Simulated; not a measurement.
**Ligand exchange: C3H8BCl + C2H11NSi2 → C3H10BN + C2H9ClSi2**

Species: C3H8BCl `CC(C)BCl`, singlet; C2H11NSi2 `CC[SiH](N)[SiH3]`, singlet; C3H10BN `CC(C)BN`, singlet; C2H9ClSi2 `CC[SiH]([SiH3])Cl`, singlet. The partners trade Cl for NH2: B–Cl and Si–NH2 bonds give way to B–NH2 and Si–Cl.

Shapes, held fixed at every level: PBE0-D4/def2-TZVP. Flexible molecules stand in one conformer, not always the lowest. Programs: an electronic-structure code. Electronic energies: no zero-point or thermal term.

| level | kind | ΔE (kJ/mol) | less CCSD(T)/CBS estimate |
| --- | --- | --- | --- |
| r2SCAN-D4/def2-TZVPP | meta-GGA | -97.1 | -1.6 |
| B3LYP-D4/def2-TZVPP | global hybrid | -98.5 | -3.0 |
| wB97M-V/def2-TZVPP | range-separated hybrid | -97.6 | -2.1 |
| B2PLYP/def2-TZVPP | double hybrid | -97.7 | -2.2 |
| MP2/def2-TZVPP | perturbation theory | -94.7 | +0.8 |
| CCSD/def2-TZVPP | coupled cluster or CI | -94.1 | +1.4 |
| CCSD(T)/CBS estimate | coupled cluster or CI | -95.5 | 0.0 |

The highest level, CCSD(T)/CBS estimate, gives ΔE = -95.5 kJ/mol; the levels span -98.5 to -94.1. The column of differences is taken from that level and isn't an error. No measured value is set beside it here. The CBS estimate extrapolates MP2 from def2-TZVPP and def2-QZVPP and adds CCSD(T) − MP2 in the triple-zeta set, cores frozen.

Cost: 23 of the runs behind this (inputs of 13 to 16 atoms) needed 4.4 s to 14 min of wall time each (median 7.5 s), on 2 to 4 threads of AMD EPYC 7R13 or Arm Neoverse V1, plus one NVIDIA H100 GPU for 11 of the runs. The hosts and some GPUs were shared, so the times are rough. The program was a development build.
